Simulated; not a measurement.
Consider the ligand exchange at the Al–C bond: `C=[C](F)[AlH][OH]` + NH₃ → `[NH2][AlH][OH]` + `C=CF`.

Calculated with an electronic-structure code (gas phase, PBE0-D4/def2-TZVP geometries, no zero-point term in ΔE). CCSD(T)/CBS adds triple-zeta CCSD(T) − MP2 to the extrapolated MP2 energy (def2 sets, frozen cores). This one scheme is used for every species. DFT in def2-TZVPP. B3LYP here is the variant with VWN-RPA as its local correlation; programs differ in this. Each species was taken in one conformer, which may not be the lowest.

```tsv
level	ΔE (kJ/mol)	difference from CCSD(T)/CBS
BLYP-D4	-81.7	5.0
B3LYP-D4	-85.5	1.2
r2SCAN0-D4	-89.2	-2.5
ωB97X-V	-85.7	1.0
PBE-QIDH	-88.6	-1.9
revPBE	-79.9	6.8
B3LYP	-88.8	-2.1
BHLYP	-93.0	-6.3
LC-ωPBE	-89.5	-2.8
RPA@PBE/def2-TZVPP	-82.7	4.0
HF/def2-SVP	-95.5	-8.8
MP2/def2-SVP	-92.8	-6.1
CCSD/def2-SVP	-91.3	-4.6
HF/def2-TZVPP	-96.1	-9.4
SCS-MP2/def2-TZVPP	-90.4	-3.7
HF/def2-QZVPP	-97.1	-10.4
CCSD(T)/CBS	-86.7	0
```

Largest T1 diagnostic among the species: 0.013.

From PBE to PBE0 (25 % exact exchange), in def2-TZVPP and without D4, ΔE moves by −4.1 kJ/mol. The D4 term adds +3.3 kJ/mol with B3LYP and +1.9 kJ/mol with PBE0; it sums over pairs of atoms, weighted by their polarisabilities, and B3LYP, whose exchange is more repulsive, gets the larger term.

CCSD(T)/CBS has its own doubt, a few kJ/mol and more with outer-core shells, so smaller differences from it don't rank the levels.

Wall-clock times of runs on species here (4 to 9 atoms): BLYP-D4/def2-TZVPP single point (4 runs), 0.46 to 1.6 s each; PBE0-D4/def2-TZVP vibrational analysis (4 runs), 7.5 s to 1.7 min each. They ran on 2 threads of AMD EPYC 7R13 or Intel Xeon Platinum 8581C (where recorded). Some hosts were shared, so the times are rough. The program was a development build.
